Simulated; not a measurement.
Question: The berkelium ion Bk3+, configuration [Rn] 5f7 7p1 (not the ground configuration). Calculated with a radial shooting solver on a logarithmic mesh with Libxc functionals: Dirac Kohn-Sham, BLYP, spin-unpolarised, spherical densities, point nucleus; open shells are shared between the two j in proportion to 2j + 1. Some entries of the table are withheld. Estimate them.

| orbital | occ. | eigenvalue (hartree) | <r> (bohr) | <1/r> (bohr^-1) |
|---|---|---|---|---|
| 1s1/2 | 2 | (1) | 0.01257 | 136.2 |
| 2s1/2 | 2 | -926.0934 | 0.05193 | 34.81 |
| 2p1/2 | 2 | -894.1335 | 0.04175 | 34.64 |
| 2p3/2 | 4 | -710.2547 | 0.05270 | 24.24 |
| 3s1/2 | 2 | -238.6957 | 0.1356 | 12.56 |
| 3p1/2 | 2 | -224.2458 | 0.1270 | 12.44 |
| 3p3/2 | 4 | -181.2826 | 0.1467 | 9.677 |
| 3d3/2 | 4 | -159.0445 | 0.1260 | (2) |
| 3d5/2 | 6 | -150.6161 | 0.1317 | (3) |
| 4s1/2 | 2 | (4) | 0.2933 | 5.386 |
| 4p1/2 | 2 | -57.07758 | 0.2909 | 5.266 |
| 4p3/2 | 4 | -45.57694 | 0.3288 | 4.318 |
| 4d3/2 | 4 | -35.28150 | 0.3234 | 4.144 |
| 4d5/2 | 6 | -33.21083 | 0.3344 | 3.960 |
| 4f5/2 | 6 | -19.65032 | (5) | 3.713 |
| 4f7/2 | 8 | -19.08685 | (6) | 3.644 |
| 5s1/2 | 2 | -15.51700 | 0.6008 | 2.429 |
| 5p1/2 | 2 | -12.85693 | 0.6211 | 2.314 |
| 5p3/2 | 4 | -9.95223 | 0.7008 | 1.956 |
| 5d3/2 | 4 | -6.08510 | 0.7705 | 1.739 |
| 5d5/2 | 6 | -5.65047 | 0.7977 | 1.668 |
| 6s1/2 | 2 | -3.26382 | 1.299 | 1.037 |
| 6p1/2 | 2 | -2.45183 | (7) | 0.9299 |
| 6p3/2 | 4 | -1.94327 | (8) | 0.7836 |
| 5f5/2 | 3 | -1.46522 | 1.107 | 1.189 |
| 5f7/2 | 4 | -1.40353 | 1.134 | 1.160 |
| 7p1/2 | 0.333333 | -0.77260 | 3.362 | (9) |
| 7p3/2 | 0.666667 | -0.68114 | 3.756 | (10) |

Answer: 
(1) 1s1/2 eigenvalue (hartree): -4853.046
(2) 3d3/2 <1/r> (bohr^-1): 9.581
(3) 3d5/2 <1/r> (bohr^-1): 9.059
(4) 4s1/2 eigenvalue (hartree): -63.67257
(5) 4f5/2 <r> (bohr): 0.3190
(6) 4f7/2 <r> (bohr): 0.3243
(7) 6p1/2 <r> (bohr): 1.430
(8) 6p3/2 <r> (bohr): 1.650
(9) 7p1/2 <1/r> (bohr^-1): 0.3783
(10) 7p3/2 <1/r> (bohr^-1): 0.3369

Time and hardware: the calculation behind this needed 0.32 s (wall time) on one thread (processor not recorded).
